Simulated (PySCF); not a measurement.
An unknown is described by computed data only.

Elements present: C, Cl, H and Si. Monoisotopic mass: 135.9931 u.

| Item | Value |
| --- | --- |
| UV, strongest line | among the 8 lowest singlet transitions: S6 at 7.11 eV (174 nm, f = 0.251) [TDDFT wB97X-D/def2-SVPD] |
| NMR, other nuclei | isotropic shieldings of nuclei other than C and H, by class: 362 (1 Si), 461 (1 Si), 1007 (1 Cl) ppm [GIAO PBE0/pcSseg-1] |
| Polarisability | 105.0 au [wB97X-D/def2-SVPD] |
| 13C NMR | chemical shifts (computed TMS as zero) by class: 149.2 (1 C), 136.4 (1 C), 24.3 (1 C) ppm [GIAO PBE0/pcSseg-1] |
| Triplet | lowest triplet excitation (Tamm–Dancoff): 4.37 eV [TDA wB97X-D/def2-SVPD] |
| Rotational structure | rotational constants A, B, C: 1.751, 1.559, 0.917 GHz [GFN2-xTB] |

Electronic properties: PySCF, gas phase, density fitting. Levels stand in brackets. One conformer (not necessarily the lowest) at the GFN2-xTB geometry, without solvent, vibrations or thermal averaging. GFN2-xTB frequencies show an imaginary mode (30i cm⁻¹), so this geometry is no minimum at that level. NMR values are class means; diastereotopic atoms form classes of their own.

**Question.** Which formula fits the mass and the elements?

**Answer.** C3H9ClSi2 (calculated 135.9931). No other formula that holds each of these elements comes within 0.0003 u with a fitting electron parity and a possible valence count.

**Question.** Give a SMILES that accounts for the data.

**Answer.** Numbering: `[CH2:1]=[C:2]([CH3:3])[Si@H:4]([SiH3:5])[Cl:6]`. Its formula, C3H9ClSi2, gives 1 degree of unsaturation: 0 rings and 1 π bond in the structure found. 3 carbons fall into 3 classes; from least to most shielded: fully substituted alkene carbon [C2] (149.2 ppm), terminal =CH2 carbon [C1] (136.4 ppm), allylic carbon [C3] (24.3 ppm). The other shieldings belong to: 362 ppm, chlorine-bound silicon [Si4]; 461 ppm, SiH3 silicon [Si5]; 1007 ppm, silicon-bound chlorine [Cl6]. The optimised geometry has point group C1 and is an asymmetric top. Structure: `C=C(C)[Si@H]([SiH3])Cl`. Computed isomers that give other values at the same levels: `[SiH3]/C=C/[SiH2]CCl` (13C chemical shifts (computed TMS as zero) by class: 156.6 (1 C), 151.1 (1 C), 29.4 (1 C) ppm); `[SiH3]/C=C(/Cl)C[SiH3]` (13C chemical shifts (computed TMS as zero) by class: 163.0 (1 C), 115.2 (1 C), 26.8 (1 C) ppm); `C/C=C(/Cl)[SiH2][SiH3]` (rotational constant A: 1.940 GHz; this holds for the one conformer computed). The assignments are read from this structure; whether some other isomer fits the data as well wasn't checked. The mirror image fits equally.

The values belong to the conformer `[CH2:1]=[C:2]([CH3:3])[Si@H:4]([SiH3:5])[Cl:6]`: C1–C2–Si4–Si5 119°.

Timing: 5 timed runs behind this (inputs of 15 atoms) took 20 to 68 s of wall time each (median 46 s), on one thread of Arm Neoverse N1 or Arm Neoverse V1 (where recorded). Among them: PBE0/pcSseg-1 NMR shielding (3 runs), 20 to 51 s each; TDDFT wB97X-D/def2-SVPD, 68 s. This isn't a like-for-like benchmark. Some hosts were shared, so the times are rough.
